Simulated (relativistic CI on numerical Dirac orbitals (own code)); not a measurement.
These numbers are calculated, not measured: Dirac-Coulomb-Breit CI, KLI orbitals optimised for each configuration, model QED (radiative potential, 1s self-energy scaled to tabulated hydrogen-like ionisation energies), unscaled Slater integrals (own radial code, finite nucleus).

The strongest absorption lines from the ground level of an ion, among the configurations computed and to levels below about 21000 eV (vacuum wavelength in Å, gf): 0.6980 (0.64), 0.7538 (1.3), 0.7541 (1.5), 0.7542 (0.65), 0.7809 (0.59), 0.9164 (1.6), 0.9198 (2.1), 0.9198 (2.7).

(1) Which ion is it?
A. W65+
B. Ra79+
C. Ra81+
D. Ra77+

Answers

(1) B. Ra79+ has 9 electrons and the ground level 2s²2p⁵ ²P°3/2; the strongest line goes to 2s²2p⁴3d ²D5/2. The pattern of lines fixes the number of electrons, and along that sequence the line energies rise steadily with the charge (about as its square where n changes within one kind of shell, about linearly where n is kept but much faster in heavy ions where fine structure, which grows about as Z⁴, sets the gap, and irregularly where shells cross), which fixes Z. Configurations outside the model, such as inner-shell arrays, can give stronger lines. At this charge energies of transitions that change n are usually good to better than 1 %, and those within a shell (Δn = 0) to a few per cent.

LS names give the leading component of a level, which can be under half, so a name can repeat, a term be missing and a line seem to break the LS rules.

Run time: the run behind this took 0.45 s on one thread (processor not recorded).
